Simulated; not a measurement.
Consider the substitution at a C–C bond: `FCC1=CC1` + `NC[SiH3]` → `FCNC[SiH3]` + `C1=CC1`.

Isolated molecules relaxed with PBE0-D4/def2-TZVP; ΔE leaves out vibrations. CCSD(T)/CBS is the MP2 limit (def2-TZVPP, def2-QZVPP) plus CCSD(T) − MP2 in def2-TZVPP, frozen cores. This one scheme is used for every species. Functionals use def2-TZVPP. One conformer a species, not always the lowest.

```json
{"level": "PBE-D4", "ΔE (kJ/mol)": "2.8"}
{"level": "r2SCANh-D4", "ΔE (kJ/mol)": "1.7"}
```

What does CCSD(T)/CBS give? (Best estimate.)

Computed: +0.5 kJ/mol. The listed levels differ from it by 2.3, 1.2 kJ/mol.

Largest T1 diagnostic among the species: 0.011.

At CCSD(T), def2-SVP lies −7.3 kJ/mol from the extrapolated value and def2-TZVPP −0.5 kJ/mol. Leaving LDA and LC-ωPBE aside and taking each functional with its dispersion term where it has one, the values, not all of them listed here, spread over 6.5 kJ/mol, from ωB97X-V to B97M-V. LDA lies −4.9 kJ/mol from PBE without D4.

CCSD(T)/CBS has its own doubt, a few kJ/mol and more with outer-core shells, so smaller differences from it don't rank the levels.

Wall times of runs on species here (7 to 13 atoms): PBE-D4/def2-TZVPP single point (4 runs), 0.35 to 2.6 s each; PBE0-D4/def2-TZVP vibrational analysis (4 runs), 9.5 s to 6.8 min each. They ran on 2 to 4 threads of AMD EPYC 9R45 or Arm Neoverse V2 (where recorded). Some hosts were shared with other jobs. The program was a development build.
